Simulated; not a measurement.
Ni+, 27 electrons, occupied as [Ar] 3d9. Method: non-relativistic Kohn-Sham, Tao-Mo meta-GGA, spin-polarised, spherical densities, point nucleus; open shells are filled with parallel spins first; meta-GGA in the generalised Kohn-Sham scheme; computed with a radial shooting solver on a logarithmic mesh with Libxc functionals.

Local quantities along the radius. ELF = 1/(1 + alpha^2) is the electron localisation function; alpha = (tau - tau_W)/tau_unif compares the Pauli kinetic energy density with that of the uniform gas (summed over spins); 4 pi r^2 rho is in e/bohr; r v_xc is r times the local exchange-correlation potential of spin up (hartree bohr, multiplicative part alone).

| r (bohr) | ELF | alpha | 4 pi r^2 rho | r v_xc |
|---|---|---|---|---|
| 0.001786 | 1.000 | 0.01483 | 0.5426 | -0.08221 |
| 0.002047 | 1.000 | 0.01512 | 0.7019 | -0.08933 |
| 0.002345 | 1.000 | 0.01546 | 0.9060 | -0.09740 |
| 0.002687 | 1.000 | 0.01587 | 1.167 | -0.1065 |
| 0.003078 | 1.000 | 0.01634 | 1.498 | -0.1169 |
| 0.003526 | 1.000 | 0.01690 | 1.918 | -0.1285 |
| 0.00404 | 1.000 | 0.01757 | 2.446 | -0.1416 |
| 0.004629 | 1.000 | 0.01836 | 3.106 | -0.1563 |
| 0.005261 | 1.000 | 0.01926 | 3.873 | -0.1718 |
| 0.006027 | 1.000 | 0.02041 | 4.871 | -0.1900 |
| 0.006905 | 1.000 | 0.02182 | 6.087 | -0.2102 |
| 0.007911 | 0.999 | 0.02354 | 7.553 | -0.2326 |
| 0.009063 | 0.999 | 0.02570 | 9.296 | -0.2571 |
| 0.01038 | 0.999 | 0.02842 | 11.33 | -0.2839 |
| 0.0119 | 0.999 | 0.03189 | 13.67 | -0.3128 |
| 0.01363 | 0.999 | 0.03640 | 16.30 | -0.3437 |
| 0.01562 | 0.998 | 0.04237 | 19.16 | -0.3764 |
| 0.01789 | 0.997 | 0.05041 | 22.17 | -0.4103 |
| 0.0205 | 0.996 | 0.06151 | 25.19 | -0.4449 |
| 0.02348 | 0.994 | 0.07721 | 28.06 | -0.4790 |
| 0.0269 | 0.990 | 0.1000 | 30.56 | -0.5112 |
| 0.03082 | 0.982 | 0.1341 | 32.45 | -0.5393 |
| 0.03531 | 0.966 | 0.1864 | 33.53 | -0.5600 |
| 0.04046 | 0.933 | 0.2686 | 33.66 | -0.5682 |
| 0.04598 | 0.868 | 0.3896 | 32.92 | -0.5582 |
| 0.05268 | 0.743 | 0.5879 | 31.38 | -0.5233 |
| 0.06036 | 0.565 | 0.8776 | 29.44 | -0.4743 |
| 0.06915 | 0.396 | 1.235 | 27.64 | -0.4541 |
| 0.07922 | 0.298 | 1.534 | 26.62 | -0.4893 |
| 0.09076 | 0.283 | 1.592 | 26.89 | -0.5447 |
| 0.104 | 0.348 | 1.370 | 28.63 | -0.6072 |
| 0.1191 | 0.482 | 1.038 | 31.57 | -0.6862 |
| 0.1365 | 0.635 | 0.7584 | 34.91 | -0.7817 |
| 0.1564 | 0.748 | 0.5806 | 37.49 | -0.8954 |
| 0.1792 | 0.805 | 0.4921 | 38.15 | -0.9725 |
| 0.2053 | 0.812 | 0.4810 | 36.22 | -0.9536 |
| 0.2352 | 0.758 | 0.5645 | 31.85 | -0.8886 |
| 0.2694 | 0.602 | 0.8126 | 26.12 | -0.7881 |
| 0.3087 | 0.361 | 1.331 | 20.67 | -0.6851 |
| 0.3536 | 0.207 | 1.955 | 17.05 | -0.7040 |
| 0.4019 | 0.201 | 1.992 | 16.02 | -0.7729 |
| 0.4605 | 0.334 | 1.412 | 17.07 | -0.8886 |
| 0.5276 | 0.551 | 0.9018 | 19.07 | -0.9994 |
| 0.6044 | 0.704 | 0.6486 | 20.47 | -1.120 |
| 0.6925 | 0.765 | 0.5543 | 20.21 | -1.217 |
| 0.7933 | 0.768 | 0.5490 | 18.11 | -1.217 |
| 0.9089 | 0.728 | 0.6110 | 14.77 | -1.153 |
| 1.041 | 0.643 | 0.7454 | 11.07 | -1.062 |
| 1.193 | 0.513 | 0.9735 | 7.732 | -0.9573 |
| 1.367 | 0.364 | 1.321 | 5.119 | -0.8534 |
| 1.566 | 0.236 | 1.799 | 3.274 | -0.7637 |
| 1.794 | 0.148 | 2.395 | 2.050 | -0.6930 |
| 2.055 | 0.094 | 3.103 | 1.260 | -0.6357 |
| 2.355 | 0.059 | 3.990 | 0.7516 | -0.5810 |
| 2.698 | 0.035 | 5.252 | 0.4266 | -0.5206 |
| 3.091 | 0.019 | 7.267 | 0.2251 | -0.4529 |
| 3.513 | 0.009 | 10.49 | 0.1132 | -0.3857 |
| 4.025 | 0.004 | 16.76 | 0.04873 | -0.3136 |
| 4.611 | 0.001 | 29.31 | 0.01834 | -0.2439 |
| 5.283 | 0.000 | 56.92 | 0.005901 | -0.1809 |
| 6.053 | 0.000 | 124.5 | 0.001585 | -0.1286 |
| 6.934 | 0.000 | 312.4 | 0.0003459 | -0.08826 |

On this mesh the ELF has minima near r = 0.091, 0.40 bohr, which separate the shells, and maxima near 0.21 (0.81), 0.79 (0.77).

The run behind this took 0.17 s on one thread of AMD EPYC 7R43. The host was shared with other jobs.
